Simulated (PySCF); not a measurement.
An unknown gives this computed stick spectrum. Method used: TDDFT PBE0/def2-SVPD, vertical, gas phase, core orbitals frozen in the response in PySCF 2.14.0, density-fitted response routines. Geometries: GFN2-xTB, one conformer each.

```tsv
state	λ (nm)	f
S1	209.2	0.0034
S2	201.0	0.010
S3	199.8	0.0053
S4	189.7	0.015
S5	182.2	0.0011
S6	178.6	0.057
```

Triplets computed (Tamm–Dancoff): 4.88, 5.32 eV.

Orbital energies (eV): HOMO-3 -9.93, HOMO-2 -9.54, HOMO-1 -8.81, HOMO -8.57, LUMO -0.99, LUMO+1 -0.90, LUMO+2 -0.84.

Task: Which candidate is it?
A. `[SiH3]C[SiH2]C/C=C\Cl`
B. `C#C[Si@H]([SiH3])C#N`
C. `CCNC[SiH2]C#N`

Result: B. Its S1 lies at 5.93 eV; the nearest of the others has S1 at 6.29 eV. S1 is HOMO→LUMO (54%), HOMO→LUMO+1 (10%), HOMO-1→LUMO+1 (9%). Löwdin shares by element: HOMO carbon 64% or more, silicon 21%; LUMO silicon 36%, carbon 27% or more (atoms not listed hold the other 37%). At the same level the other candidates give, for their lowest levels:
- `CCNC[SiH2]C#N`: 239 nm (f 0.007); 229 nm (f 0.001); 206 nm (f 0.013); 199 nm (f 0.016); 191 nm (f 0.007); T1 5.07 eV; HOMO -6.70, LUMO -0.43 eV
- `[SiH3]C[SiH2]C/C=C\Cl`: 197 nm (f 0.263); 196 nm (f 0.003); 188 nm (f 0.017); 184 nm (f 0.015); 178 nm (f 0.009); T1 4.10 eV; HOMO -7.05, LUMO -0.15 eV

Time and hardware: 3 timed runs behind this (TDDFT PBE0/def2-SVPD; inputs of 11 to 18 atoms) took 77 s to 2.6 min of wall time each, on one thread of Intel Xeon at 2.5 GHz. The hosts were shared, so the times are rough.
